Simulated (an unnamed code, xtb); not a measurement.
# Two structures of HInOS

We compare I, a singlet given by its coordinates, with II, a singlet given by its coordinates. Both are isolated molecules in the gas phase, relaxed with B3LYP-D3(BJ)/def2-SVP.

I (Å):

```xyz
4

In   -1.9678   -1.0755   -0.4211
O    -2.5624   -0.9222    1.4643
S    -1.1962   -1.2062   -2.5007
H    -3.4828   -1.2059    1.5766
```

Close contacts (Å): In1–O2 1.98, In1–S3 2.22, O2–H4 0.97.

II (Å):

```xyz
4

In   -0.5069    1.8660    0.8448
O     1.5510    0.6728   -0.1387
S     0.0583   -0.1882   -0.6090
H     2.0251    0.0637    0.4474
```

Close contacts (Å): In1–O2 2.57, In1–S3 2.58, O2–S3 1.79, O2–H4 0.97.

Energies in hartree; the thermal terms are from B3LYP-D3(BJ)/def2-SVP harmonic frequencies (ideal gas, rigid rotor, one conformer each, 298.15 K, 1 atm) and include the zero-point energy:

```
                                I           II
E, CCSD(T)/def2-TZVPP  −662.986536  −662.968442
    zero-point energy     0.013455     0.014611
         H(298 K) − E     0.019161     0.019884
         G(298 K) − E    −0.014684    −0.014529
```

**Question.** Work out ΔE, ΔE₀, ΔH and ΔG for I → II in kJ/mol (1 Eh = 2625.50 kJ/mol) and the equilibrium ratio [II]/[I].

**Answer.** 1. ΔE = −662.968442 − (−662.986536) = +0.018094 Eh = +47.51 kJ/mol.
2. ΔE₀ = ΔE + ΔZPE = +0.018094 + (+0.001156) Eh = +50.54 kJ/mol.
3. ΔH = ΔE + (+0.000723) Eh = +49.40 kJ/mol.
4. ΔG = ΔE + (+0.000155) Eh = +47.91 kJ/mol, so ΔS = (ΔH − ΔG)/T = +5.0 J/(mol K).
5. kT = 0.9442 mEh, so K = [II]/[I] = exp(−ΔG/kT) = exp(−19.33) ≈ 4.0 × 10^−9.

Structure I is favoured at this temperature. An error of 4 kJ/mol in ΔG would change K by a factor of 5. Mirror images and further conformers aren't counted.

Other levels gave ΔE = +3.8 (B3LYP-D3(BJ)/def2-SVP); +41.3 (HF/def2-TZVPP); +56.9 (MP2/def2-TZVPP) kJ/mol. The correlated steps freeze 10 core orbitals; the filled d shell of In is correlated, in a basis made for valence electrons. Atoms past krypton carry core potentials in the def2 sets, without spin–orbit terms. Programs: unnamed code.
